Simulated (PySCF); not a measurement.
Finite-field polarisability of Sn²⁺ (tin, charge +2)

[Kr] 4d10 5s2, closed-shell 1S. All numbers are calculated (PySCF 2.14, a scalar-relativistic core potential, in aug-cc-pVTZ-PP with ECP28MDF (6s5p4d2f, 55 functions)). Frozen: 4s2 4p6 4d10. Energy changes in a uniform field (μhartree):

```
axis  F (au)        HF       MP2      CCSD   CCSD(T)
   x  0.0034  -102.561   -99.986   -98.287   -98.287
   x  0.0068  -410.271  -399.975  -393.184  -393.184
```

Problem. Derive α along x at CCSD(T) from the two fields.

Solution. With ΔE = −αF²/2 − γF⁴/24, α = −(16 ΔE(F) − ΔE(2F))/(6F²) = 17.00 bohr³.

Problem. And the mean polarisability at each level?

Solution. HF 17.74, MP2 17.30, CCSD 17.00, CCSD(T) 17.00 bohr³.
